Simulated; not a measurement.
Relaxation of C2H7AlO (11 atoms, charge 0, multiplicity 1), to a largest force component of 0.015 eV/Å in at most 40 steps.

Theory: RKS PBE-D4/def2-SVP.

```xyz
11
Properties=species:S:1:pos:R:3
C -1.346 1.027 0.347
C -0.153 0.196 0.371
O 0.052 -0.322 -0.926
Al 1.675 -1.382 -0.894
H -2.271 0.462 0.002
H -1.590 1.506 1.344
H -1.224 1.912 -0.375
H -0.284 -0.604 1.100
H 0.710 0.846 0.747
H 1.633 -2.879 -0.613
H 3.035 -0.564 -1.223
```

**Question.** Where does it end, and by what steps?

**Answer.** The run converged. After 15 steps the energy has fallen by 0.893 eV; H10 moved furthest, 1.16 Å.

| step | energy less start (eV) | largest force component (eV/Å) | accepted |
| --- | --- | --- | --- |
| 0 | 0.0000 | 2.768 | yes |
| 1 | -0.4307 | 1.654 | yes |
| 2 | -0.5675 | 0.948 | yes |
| 3 | -0.6520 | 0.746 | yes |
| 4 | -0.7182 | 0.611 | yes |
| 5 | -0.7734 | 0.430 | yes |
| 6 | -0.8213 | 0.262 | yes |
| 7 | -0.8615 | 0.339 | yes |
| 8 | -0.8436 | 0.464 | no |
| 9 | -0.8830 | 0.119 | yes |
| 10 | -0.8910 | 0.043 | yes |
| 11 | -0.8601 | 0.664 | no |
| 12 | -0.8923 | 0.044 | yes |
| 13 | -0.8924 | 0.041 | yes |
| 14 | -0.8923 | 0.053 | no |
| 15 | -0.8926 | 0.002 | yes |

```xyz
11
Properties=species:S:1:pos:R:3
C -1.302 0.975 0.183
C -0.111 0.225 0.769
O 0.231 -0.889 -0.026
Al 1.578 -1.330 -0.997
H -2.171 0.296 0.069
H -1.600 1.817 0.841
H -1.056 1.388 -0.817
H -0.367 -0.135 1.792
H 0.753 0.925 0.887
H 1.441 -2.728 -1.742
H 2.838 -0.347 -1.079
```

Whether the end is a true minimum wasn't checked by a vibrational analysis.

Run time: 17 s on 2 threads of AMD EPYC 9R14 (Zen 4) (shared host), peak memory 0.14 GiB.
